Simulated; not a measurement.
A CCSD(T) single point on CH$_{5}$BClFGe.

```yaml
crystal:
  periodic: [false, false, false]
  atoms:
    - {symbol: B, position_ang: [-1.169764, 1.499434, 0.473235]}
    - {symbol: Ge, position_ang: [-0.007271, -0.157642, 0.533250]}
    - {symbol: C, position_ang: [0.638382, -1.450452, -0.752840]}
    - {symbol: F, position_ang: [1.025723, -0.413006, 1.907988]}
    - {symbol: Cl, position_ang: [0.612494, 1.986222, -0.324773]}
    - {symbol: H, position_ang: [-1.995203, 1.512944, -0.386114]}
    - {symbol: H, position_ang: [-1.302960, 2.064335, 1.512042]}
    - {symbol: H, position_ang: [0.220153, -1.238162, -1.736414]}
    - {symbol: H, position_ang: [0.334660, -2.449365, -0.434860]}
    - {symbol: H, position_ang: [1.726884, -1.405308, -0.788513]}
basis:
  gaussian: {orbitals: def2-TZVPP}
correlation: {method: ccsd_t}
```

```sh
$ dft run in.yaml --threads 4 --pin off --events-out ev --progress --plain --max-ram 10444MiB
```

The program prints (abridged):

```
Functional definition: HF
1533 factors; integrals over basis functions are off by at most 1.1e-3 eV
mean field evaluation 1: about -73464.7750 eV, gradient 3.7e1 eV
mean field evaluation 2: about -73464.9676 eV, gradient 3.7e1 eV
mean field evaluation 4: about -73468.0536 eV, gradient 4.1e0 eV
mean field evaluation 8: about -73468.1172 eV, gradient 2.7e-1 eV
mean field -73468.11753089 eV, -2699.9035207814 hartree, gradient 2.5e-6 eV, S^2 0.000000; 0 other end points of the search recorded, 0 dependent functions left out
17 core orbitals not correlated: weight in the atoms' cores, before any rotation towards them, 1.000 or more for the frozen orbitals, at most 0.000 for the correlated occupied ones
reference -73468.11753089 eV, -2699.9035207814 hartree; 20, 20 occupied and 216, 216 virtual orbitals, 1533 factors
second order -26.80954669 eV of doubles, -0.00000000 eV of singles
cycle   1  -27.00722610 eV  change   -2.0e-1 eV  update   1.2e-1
cycle   2  -27.66883316 eV  change   -6.6e-1 eV  update   3.5e-2
cycle   3  -27.81277595 eV  change   -1.4e-1 eV  update   1.8e-2
cycle   4  -27.80102612 eV  change    1.2e-2 eV  update   4.4e-3
cycle   5  -27.79682754 eV  change    4.2e-3 eV  update   1.9e-3
cycle   6  -27.79772000 eV  change   -8.9e-4 eV  update   5.9e-4
cycle   7  -27.79755892 eV  change    1.6e-4 eV  update   2.2e-4
cycle   8  -27.79747117 eV  change    8.8e-5 eV  update   7.6e-5
cycle   9  -27.79751400 eV  change   -4.3e-5 eV  update   3.1e-5
perturbative correction -1.09326804 eV, -0.0401768595 hartree
Total energy: -73497.00831293 eV, -2700.9652374386 hartree
```

Run time 3.3 min (4 threads of an Arm Neoverse V2 on a shared host); peak host memory 5.7 GiB.

Correlation energy per correlated electron: -0.722 eV. T1 diagnostic: 0.0119.
